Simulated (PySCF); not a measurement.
## Radial density of Md⁶⁰⁺ (mendelevium, charge +60)

r2SCANh, [Kr] 4d5, high-spin 6S determinant. All numbers are calculated (PySCF 2.14, scalar relativity by spin-free X2C-1e, in an uncontracted even-tempered set (18 s from 9.2 bohr⁻², ratio 2.5; 14 p from 12 bohr⁻², ratio 2.5; 8 d from 12 bohr⁻², ratio 2.5; 4 f from 53 bohr⁻², ratio 2.7; 3 g from 79 bohr⁻², ratio 2.7)).

| r (bohr) | 4πr²ρ (e/bohr) | 4πr²(ρα − ρβ) |
| --- | --- | --- |
| 0.0112 | 138.3 | 0.0167 |
| 0.0189 | 141.3 | 0.1964 |
| 0.0317 | 200.1 | 1.5785 |
| 0.0534 | 166.8 | 7.0457 |
| 0.0898 | 179.9 | 9.2785 |
| 0.151 | 113.4 | 0.4231 |
| 0.254 | 74.31 | 24.5268 |
| 0.427 | 12.50 | 4.9650 |
| 0.719 | 0.03896 | 0.0216 |

Densities and radii are taken from the X2C orbitals without a picture-change correction, which distorts them close to the nucleus.

Spin-orbit coupling, which splits the p, d and f shells strongly at this Z, is absent. Spin-orbit coupling is strong in this species (close to jj coupling), so the high-spin LS determinant is a model state, not a physical level.
